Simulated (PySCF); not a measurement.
PySCF input (M06-2X/def2-TZVPD):

```python
from pyscf import gto, scf, dft

mol = gto.M(
    atom='''
    C    -1.53205364    0.20257024   -0.14305090
    C    -0.28429961   -0.60302195   -0.43480318
    N     0.84794030   -0.05271356    0.13938803
    C     1.79065501    0.38217537    0.69526916
    H    -1.49562287    1.27735800   -0.43847381
    H    -1.77492695    0.19674215    0.92748200
    H    -2.38894340   -0.24060284   -0.66361594
    H    -0.12189952   -0.75484431   -1.50559893
    ''',
    basis='def2-tzvpd',
    charge=-1,
    spin=0,
    verbose=4,
)

mf = dft.RKS(mol, xc='m062x').density_fit(auxbasis='def2-universal-jkfit')
mf.grids.level = 4
mf.conv_tol = 1e-9
mf.max_cycle = 100
mf.max_memory = 1500
mf.kernel()
if not mf.converged:
    mf = mf.newton()
    mf.kernel(mf.make_rdm1())
mf.analyze()
```

Output:

```
PySCF version 2.14.0

[INPUT] verbose = 4
[INPUT] num. atoms = 8
[INPUT] num. electrons = 30
[INPUT] charge = -1
[INPUT] spin (= nelec alpha-beta = 2S) = 0
[INPUT] symmetry False subgroup None
[INPUT] Mole.unit = angstrom
[INPUT] Symbol           X                Y                Z      unit          X                Y                Z       unit  Magmom
[INPUT]  1 C     -1.532053640000   0.202570240000  -0.143050900000 AA   -2.895161787743   0.382802274587  -0.270327022873 Bohr   0.0
[INPUT]  2 C     -0.284299610000  -0.603021950000  -0.434803180000 AA   -0.537248400221  -1.139546332601  -0.821658928290 Bohr   0.0
[INPUT]  3 N      0.847940300000  -0.052713560000   0.139388030000 AA    1.602374936982  -0.099614191451   0.263405201743 Bohr   0.0
[INPUT]  4 C      1.790655010000   0.382175370000   0.695269160000 AA    3.383847552480   0.722206780854   1.313868295256 Bohr   0.0
[INPUT]  5 H     -1.495622870000   1.277358000000  -0.438473810000 AA   -2.826317609936   2.413856783022  -0.828595413695 Bohr   0.0
[INPUT]  6 H     -1.774926950000   0.196742150000   0.927482000000 AA   -3.354125826610   0.371788780658   1.752686965464 Bohr   0.0
[INPUT]  7 H     -2.388943400000  -0.240602840000  -0.663615940000 AA   -4.514448753087  -0.454673472393  -1.254052378496 Bohr   0.0
[INPUT]  8 H     -0.121899520000  -0.754844310000  -1.505598930000 AA   -0.230356707516  -1.426449012586  -2.845169631138 Bohr   0.0

nuclear repulsion = 97.6938950483617
number of shells = 72
number of NR pGTOs = 252
number of NR cGTOs = 184
basis = def2-tzvpd
ecp = {}

******** <class 'pyscf.df.df_jk.DFRKS'> ********
method = DFRKS
initial guess = minao
damping factor = 0
level_shift factor = 0
DIIS = <class 'pyscf.scf.diis.CDIIS'>
diis_start_cycle = 1
diis_space = 8
diis_damp = 0
SCF conv_tol = 1e-09
SCF conv_tol_grad = None
SCF max_cycles = 100
direct_scf = False
XC library pyscf.dft.libxc version 7.1.2
    S. Lehtola, C. Steigemann, M. J. T. Oliveira, and M. A. L. Marques,  SoftwareX 7, 1–5 (2018)
XC functionals = m062x
    Y. Zhao and D. G. Truhlar,  Theor. Chem. Acc. 120, 215 (2008)
    Y. Zhao and D. G. Truhlar,  Theor. Chem. Acc. 120, 215 (2008)
radial grids:
    Treutler-Ahlrichs [JCP 102, 346 (1995); DOI:10.1063/1.469408] (M4) radial grids

becke partition: Becke, JCP 88, 2547 (1988); DOI:10.1063/1.454033
pruning grids: <function nwchem_prune>
grids dens level: 4
symmetrized grids: False
atomic radii adjust function: <function treutler_atomic_radii_adjust>
small_rho_cutoff = 0
Set gradient conv threshold to 3.16228e-05
Initial guess from minao.
tot grids = 176536
******** <class 'pyscf.df.df.DF'> ********
auxbasis = def2-universal-jkfit
init E= -171.775120568857
  HOMO = -0.178923063033018  LUMO = -0.00875359449259904  gap/eV = 4.63055
[...]
cycle= 12 E= -171.396382602213  delta_E= -1.08e-10  |g|= 2.72e-06  |ddm|= 0.000483
  HOMO = -0.007715252127241  LUMO = 0.159522654174293  gap/eV = 4.55078
Extra cycle  E= -171.396382602221  delta_E= -7.9e-12  |g|= 2.47e-06  |ddm|= 9.82e-05
converged SCF energy = -171.396382602221
**** SCF Summaries ****
Total Energy =                        -171.396382602220797
Nuclear Repulsion Energy =              97.693895048361739
One-electron Energy =                 -429.464971571176648
Two-electron Energy =                  160.374693920594098
Two-electron Coulomb Energy =          185.089339459775914
DFT Exchange-Correlation Energy =      -24.714645539181806
HOMO-LUMO gap [eV] =                     4.550775225547622
**** MO energy ****
MO #1   energy= -14.5755892988346  occ= 2
MO #2   energy= -10.3535865466237  occ= 2
MO #3   energy= -10.3397010210246  occ= 2
MO #4   energy= -10.3259296921477  occ= 2
MO #5   energy= -0.840458560142537 occ= 2
MO #6   energy= -0.655745142063623 occ= 2
MO #7   energy= -0.548695766854102 occ= 2
MO #8   energy= -0.366167121980212 occ= 2
MO #9   energy= -0.303713976028105 occ= 2
MO #10  energy= -0.294075283524081 occ= 2
MO #11  energy= -0.257555982036461 occ= 2
MO #12  energy= -0.231391839349851 occ= 2
MO #13  energy= -0.173063883715821 occ= 2
MO #14  energy= -0.165815192919681 occ= 2
MO #15  energy= -0.007715252127241 occ= 2
MO #16  energy= 0.159522654174293  occ= 0
MO #17  energy= 0.184529951423412  occ= 0
MO #18  energy= 0.20422592918609   occ= 0
MO #19  energy= 0.231964716199298  occ= 0
MO #20  energy= 0.238188107026825  occ= 0
MO #21  energy= 0.256670619139321  occ= 0
MO #22  energy= 0.263141788896784  occ= 0
MO #23  energy= 0.278662308570864  occ= 0
MO #24  energy= 0.285362285042586  occ= 0
MO #25  energy= 0.295383561848397  occ= 0
MO #26  energy= 0.299743779375696  occ= 0
MO #27  energy= 0.316771870007751  occ= 0
MO #28  energy= 0.349103810338405  occ= 0
MO #29  energy= 0.358231392743058  occ= 0
MO #30  energy= 0.377817822913712  occ= 0
MO #31  energy= 0.382519311730323  occ= 0
MO #32  energy= 0.385340536680915  occ= 0
MO #33  energy= 0.398051287282253  occ= 0
MO #34  energy= 0.40485175417231   occ= 0
MO #35  energy= 0.413900681681534  occ= 0
MO #36  energy= 0.438543625759714  occ= 0
MO #37  energy= 0.446122658147909  occ= 0
MO #38  energy= 0.450228602508708  occ= 0
MO #39  energy= 0.456471491627095  occ= 0
MO #40  energy= 0.460048058277387  occ= 0
MO #41  energy= 0.466517854550052  occ= 0
MO #42  energy= 0.4722461848268    occ= 0
MO #43  energy= 0.488041885394689  occ= 0
MO #44  energy= 0.498640217533647  occ= 0
MO #45  energy= 0.515003686038352  occ= 0
MO #46  energy= 0.522058890622264  occ= 0
MO #47  energy= 0.52624933152439   occ= 0
MO #48  energy= 0.535447178208476  occ= 0
MO #49  energy= 0.54406991388721   occ= 0
MO #50  energy= 0.552427958371368  occ= 0
MO #51  energy= 0.562908109168549  occ= 0
MO #52  energy= 0.568459704355354  occ= 0
MO #53  energy= 0.578045160053239  occ= 0
MO #54  energy= 0.584873675029033  occ= 0
MO #55  energy= 0.600851514911753  occ= 0
MO #56  energy= 0.615963701946946  occ= 0
MO #57  energy= 0.633201769976664  occ= 0
MO #58  energy= 0.652005223323144  occ= 0
MO #59  energy= 0.667244900452539  occ= 0
MO #60  energy= 0.678553592253018  occ= 0
MO #61  energy= 0.683558716028429  occ= 0
MO #62  energy= 0.724274803169365  occ= 0
MO #63  energy= 0.753608208916142  occ= 0
MO #64  energy= 0.779074874554956  occ= 0
MO #65  energy= 0.789870102243427  occ= 0
MO #66  energy= 0.81591477068787   occ= 0
MO #67  energy= 0.851048459152239  occ= 0
MO #68  energy= 0.867208784490802  occ= 0
MO #69  energy= 0.879376266688609  occ= 0
MO #70  energy= 0.89893077809204   occ= 0
MO #71  energy= 0.918370074434203  occ= 0
MO #72  energy= 0.939864197912035  occ= 0
MO #73  energy= 0.953836634356225  occ= 0
MO #74  energy= 0.982799201924771  occ= 0
MO #75  energy= 1.00830247114301   occ= 0
MO #76  energy= 1.02785518272267   occ= 0
MO #77  energy= 1.0542251238424    occ= 0
MO #78  energy= 1.07291157967529   occ= 0
MO #79  energy= 1.11814935694757   occ= 0
MO #80  energy= 1.12386893415343   occ= 0
MO #81  energy= 1.16479059504125   occ= 0
MO #82  energy= 1.19888674045546   occ= 0
MO #83  energy= 1.23766826472472   occ= 0
MO #84  energy= 1.25178195249982   occ= 0
MO #85  energy= 1.26563354560225   occ= 0
MO #86  energy= 1.28520502487024   occ= 0
MO #87  energy= 1.30988364713881   occ= 0
MO #88  energy= 1.34671233420298   occ= 0
MO #89  energy= 1.37268558984372   occ= 0
MO #90  energy= 1.41816278035133   occ= 0
MO #91  energy= 1.44702158078676   occ= 0
MO #92  energy= 1.46944293031313   occ= 0
MO #93  energy= 1.55427325173203   occ= 0
MO #94  energy= 1.5695888891645    occ= 0
MO #95  energy= 1.59573399871645   occ= 0
MO #96  energy= 1.67845012846101   occ= 0
MO #97  energy= 1.70117716975222   occ= 0
MO #98  energy= 1.84355850007198   occ= 0
MO #99  energy= 1.84793247636846   occ= 0
MO #100 energy= 1.89536459852264   occ= 0
MO #101 energy= 1.93473202871283   occ= 0
MO #102 energy= 1.98034302753367   occ= 0
MO #103 energy= 1.99686741161976   occ= 0
MO #104 energy= 2.02224951739835   occ= 0
MO #105 energy= 2.03245239517173   occ= 0
MO #106 energy= 2.05877053234221   occ= 0
MO #107 energy= 2.09812999450369   occ= 0
[...]
```

It need not be the lowest isomer of its formula. Whether it binds its extra electron was not tested at this geometry.
